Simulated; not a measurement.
Correlation energies from several functionals, in hartree. Species: Os3+ [Xe] 4f14 5d5; Rg [Rn] 5f14 6d10 7s1. Calculated with a radial shooting solver on a logarithmic mesh with Libxc functionals: non-relativistic Kohn-Sham, PBE, spin-polarised, spherical densities, point nucleus. Every spin shell is full or empty, so the densities are truly spherical. Functionals are evaluated on that one density, not self-consistently.

functional,Os3+,Rg
PW92,-7.6545,-12.087
VWN5,-7.6869,-12.133
PZ,-7.6538,-12.103
Chachiyo,-7.5664,-11.967
PBE,-4.4717,-7.3495
LYP,-3.9629,-6.1981
P86,-5.0197,-8.2115
AM05,-7.2119,-11.469
OP (B88),-3.8815,-6.1180
TPSS,-4.4674,-7.3429
revTPSS,-4.5029,-7.3933
SCAN,-4.5040,-7.4014
r2SCAN,-4.5184,-7.4001
B95,-5.5514,-9.1889

Timing: of two timed runs behind this, the shorter took 0.35 s of wall time and the longer 0.44 s, on one thread (processor not recorded).
